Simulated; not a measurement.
Consider the cleavage of the Si–Si bond: `N=C[SiH2][SiH2]N` + `N[SiH](N)O` → `N[SiH2]N[SiH](N)O` + `N=C[SiH3]`.

Computed with an electronic-structure code on PBE0-D4/def2-TZVP structures; ΔE is electronic, products minus reactants. CCSD(T)/CBS is the MP2 limit (def2-TZVPP, def2-QZVPP) plus CCSD(T) − MP2 in def2-TZVPP, frozen cores. Functionals use def2-TZVPP. B3LYP here is the variant with VWN-RPA as its local correlation; programs differ in this. One conformer a species, not always the lowest.

**Question.** Is it downhill or uphill in electronic energy at CCSD(T)/CBS, and by how much? (An estimate is asked.)

**Answer.** Computed: Downhill: ΔE = -74.4 kJ/mol.

**Question.** What do these levels give: ωB97M-V, B3LYP, HF/def2-QZVPP, MP2/def2-QZVPP, MP2/CBS(def2), CCSD/CBS(def2)? (An estimate is asked.)

**Answer.** Computed: ωB97M-V -78.0, B3LYP -71.2, HF/def2-QZVPP -84.2, MP2/def2-QZVPP -81.4, MP2/CBS(def2) -80.2, CCSD/CBS(def2) -74.8 kJ/mol.

Largest T1 diagnostic among the species: 0.013.

From PBE to PBE0 (25 % exact exchange), in def2-TZVPP and without D4, ΔE moves by −4.9 kJ/mol.

Wall-clock times of runs on species here: PBE0-D4/def2-TZVP vibrational analysis (2 runs), 52 s to 2.7 min each. They ran on 2 threads of Arm Neoverse V2 (where recorded). Some shared hosts; development build.
